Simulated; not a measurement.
A set of 12 reactions (silylene extrusion), with CCSD(T)/CBS values in kJ/mol:

| reaction | ΔE |
| --- | --- |
| `Cl[SiH2][S][GeH3]` → `[SH][GeH3]` + `[SiH]Cl` | 262.8 |
| `C[Si@@H](Cl)S[Si@@H](F)Cl` → `F[Si]Cl` + `C[SiH](S)Cl` | 217.6 |
| `C[Si](C)(C)F` → `CF` + `C[Si]C` | 483.0 |
| `N[SiH2][SiH](F)[SiH3]` → `F[SiH2][SiH3]` + `N[SiH]` | 146.2 |
| `O[SiH2][Si](O)(F)F` → `O[Si](O)(F)F` + `[SiH2]` | 187.7 |
| `C[Si](O)(F)[AlH][OH]` → `C[Si]F` + `[OH][AlH][OH]` | 153.4 |
| `C[SiH](O)CF` → `CCF` + `O[SiH]` | 202.4 |
| `CCS[SiH2]C` → `CCSC` + `[SiH2]` | 341.3 |
| `FB[SiH2]S` → `BF` + `[SiH]S` | 133.8 |
| `[AlH2][SiH]([SiH3])O[SiH3]` → `[AlH2][SiH3]` + `[SiH]O[SiH3]` | 183.1 |
| `N=C([SiH3])S` → `N=CS` + `[SiH2]` | 228.4 |
| `Cl[SiH2]C[SiH2]Cl` → `C[SiH2]Cl` + `[SiH]Cl` | 204.4 |

Computed with an electronic-structure code on PBE0-D4/def2-TZVP structures; ΔE is electronic, products minus reactants. CCSD(T)/CBS adds triple-zeta CCSD(T) − MP2 to the extrapolated MP2 energy (def2 sets, frozen cores). This one scheme is used for every species. Functionals use def2-TZVPP. B3LYP here is the variant with VWN-RPA as its local correlation; programs differ in this. For Ge outer-core shells are correlated without core-valence functions, which leaves a few kJ/mol of doubt a bond. Scalar relativity is left out up to krypton. Each species was taken in one conformer, which may not be the lowest.

Give the mean, mean absolute and largest difference (level minus CCSD(T)/CBS, kJ/mol) for: PBE-D4, B3LYP-D4, ωB97X-V, B2PLYP, PBE, PBE0, B3LYP, HF/def2-TZVPP, MP2/def2-TZVPP, SCS-MP2/def2-TZVPP, CCSD/def2-TZVPP, MP2/def2-QZVPP, HF/CBS(def2), MP2/CBS(def2). (Estimate.)

Computed: 
| level | mean | mean absolute | largest |
| --- | --- | --- | --- |
| PBE-D4 | 0.9 | 8.8 | 22.0 |
| B3LYP-D4 | -7.0 | 7.8 | -14.2 |
| ωB97X-V | 8.6 | 8.6 | 16.4 |
| B2PLYP | -10.3 | 10.3 | -18.0 |
| PBE | -9.3 | 11.7 | -27.8 |
| PBE0 | 2.4 | 6.2 | 13.8 |
| B3LYP | -23.2 | 23.2 | -38.4 |
| HF/def2-TZVPP | -19.8 | 19.8 | -27.9 |
| MP2/def2-TZVPP | 9.7 | 9.7 | 17.2 |
| SCS-MP2/def2-TZVPP | -2.4 | 2.8 | -7.6 |
| CCSD/def2-TZVPP | -10.7 | 10.7 | -15.0 |
| MP2/def2-QZVPP | 14.0 | 14.0 | 22.3 |
| HF/CBS(def2) | -19.7 | 19.7 | -27.4 |
| MP2/CBS(def2) | 17.1 | 17.1 | 25.4 |

The largest T1 diagnostic in the set is 0.016, for `[SiH]S` (customary mark 0.02).

CCSD(T)/CBS is a level of theory with its own doubt, and the functionals carry their triple-zeta basis error, so these figures describe this set and don't rank the functionals.

Wall times of runs on species here (3 to 15 atoms): PBE-D4/def2-TZVPP single point (33 runs), 0.3 to 7 s each on 2 to 4 threads, plus one NVIDIA H100 GPU for 3 of the runs; wB97X-V/def2-TZVPP single point (33 runs), 0.7 to 22 s each on 2 to 4 threads, plus one NVIDIA H100 GPU for 3 of the runs; CCSD(T)/def2-QZVPP single point (12 runs), 2.1 s to 2 min each on 2 to 4 threads, plus one NVIDIA H100 GPU for 3 of the runs; PBE0-D4/def2-TZVP vibrational analysis (27 runs), 0.9 s to 3.1 min each on 2 to 4 threads, plus one NVIDIA H100 GPU for one of the runs. They ran on various AMD EPYC, Arm Neoverse and Intel Xeon processors (where recorded). Some hosts and some GPUs were shared with other jobs. The program was a development build.
